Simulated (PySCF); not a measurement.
How methods differ on the ionisation energy of Ra⁶⁶⁺

Ra⁶⁶⁺ [Ar] 3d4 (5D) → Ra⁶⁷⁺ [Ar] 3d3 (4F), as a difference of total energies. Calculation: PySCF 2.14, in an even-tempered Gaussian basis (17 s from 20 bohr⁻², ratio 2.5; 13 p from 26 bohr⁻², ratio 2.5; 7 d from 26 bohr⁻², ratio 2.5; 4 f from 95 bohr⁻², ratio 2.7; 3 g from 140 bohr⁻², ratio 2.7); the spin-free X2C one-electron Hamiltonian (Gaussian nucleus). Correlated levels: outer shells: [Ne] frozen; virtual orbitals above 40 to 60 times the deepest correlated orbital energy dropped. The calculations carry no spin-orbit coupling.

```csv
method,ionisation energy (eV)
UHF,7643.7
LDA,7641.2
PBE,7640.1
PBE0,7641.5
r2SCAN,7640.2
M06-2X,7645.1
BHandHLYP,7642.6
MP2 (outer shells),7644.1
SCS-MP2 (outer shells),7643.5
```

Spin-orbit coupling is strong in these open shells (close to jj coupling). The scalar numbers leave it out and a first-order estimate fails, so it can dominate the gap to the real levels.

Breit and QED terms and the two-electron picture change are absent.

For comparison: 7720 ± 40 eV (theoretical estimate listed by NIST; NIST Atomic Spectra Database, ionization energies).
